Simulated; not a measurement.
The numbers below are computed, except where a source is named.
Isoelectronic series with 51 electrons, all held in the configuration [Kr] 4d10 5s2 5p3, which need not be the ground one along the series. Level of theory: Dirac Kohn-Sham, BLYP, spin-unpolarised, spherical densities, finite nucleus; open shells fill j = l - 1/2 first; Fermi nuclear charge, rms radius of each element as measured or else 0.836 A^(1/3) + 0.57 fm (a radial shooting solver on a logarithmic mesh with Libxc functionals). Total energies (hartree) and orbital eigenvalues (hartree):

ion	E (hartree)	5p3/2	5p1/2
Sb	-6483.98045	-0.16092	-0.18314
Ba5+	-8133.9483	-2.39352	-2.49216
Pm10+	-10000.0478	-5.90795	-6.13646
Dy15+	-12089.2667	-10.54888	-10.97986
Lu20+	-14410.6932	-16.27534	-17.00524
Os25+	-16975.4486	-23.07321	-24.22791
Tl30+	-19796.9296	-30.93946	-32.68137
Rn35+	-22891.1750	-39.87704	-42.41402
Pa40+	-26279.1146	-49.89243	-53.48984
Cm45+	-29984.8633	-60.99485	-65.99102
Md50+	-34040.4070	-73.19523	-80.02327
Sg55+	-38485.7746	-86.50600	-95.72371
Rg60+	-43372.8061	-100.9406	-113.2733
Lv65+	-48771.1027	-116.5129	-132.9167

Run times: 14 timed runs behind this took 0.16 to 0.2 s of wall time each (median 0.17 s), on one thread (processor not recorded).
